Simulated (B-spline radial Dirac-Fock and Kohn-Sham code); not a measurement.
Method: Dirac-Fock orbitals of the configuration average with a finite nucleus. Computed with an atomic code on a B-spline grid.

Question: This computed X-ray form factor belongs to an atom or ion in its tabulated ground configuration. Which?

```
sin θ/λ (Å⁻¹)     f₀
         0.08  9.999
          0.1  9.998
         0.24  9.991
         0.38  9.978
         0.59  9.946
         1.48  9.669
         2.95  8.775
          3.7  8.170
         4.66  7.321
```

Answer: No⁹²⁺, with 10 electrons in [He] 2s2 2p6. f₀ tends to the number of electrons as s goes to zero, which the first rows give only roughly, and the rate of fall reflects the nuclear charge, 102.
